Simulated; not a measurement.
Values are calculated unless marked as measured or tabulated.
Task: The mean radii <r> (bohr) of the occupied orbitals of an atom or ion are listed with their occupations. Level of theory: scalar-relativistic Kohn-Sham, LDA (Slater exchange, VWN5 correlation), spin-polarised, spherical densities, finite nucleus; Fermi nuclear charge, rms radius of each element as measured or else 0.836 A^(1/3) + 0.57 fm (a radial shooting solver on a logarithmic mesh with Libxc functionals).

orbital  occ.      <r>
1s up       1  0.01162
1s down     1  0.01162
2s up       1  0.04857
2s down     1  0.04855
2p up       3  0.04670
2p down     3  0.04667
3s up       1   0.1226
3s down     1   0.1227
3p up       3   0.1276
3p down     3   0.1277
3d up       5   0.1155
3d down     2   0.1157

Name the element and its charge. Open shells, if any, are filled with parallel spins first.

Result: Z = 102, nobelium, charge +77: No77+ in [Ar] 3d7. The 1s radius gives Z: for a bare nucleus <r> = (2 gamma + 1)/(2Z) with gamma = sqrt(1 - (Z/c)^2), 0.01145 bohr for Z = 102, and screening makes it slightly larger (0.01162 here). The occupations add up to 25, and the charge is Z minus that.

Timing: the run behind this needed 0.14 s of wall time on one thread (processor not recorded).
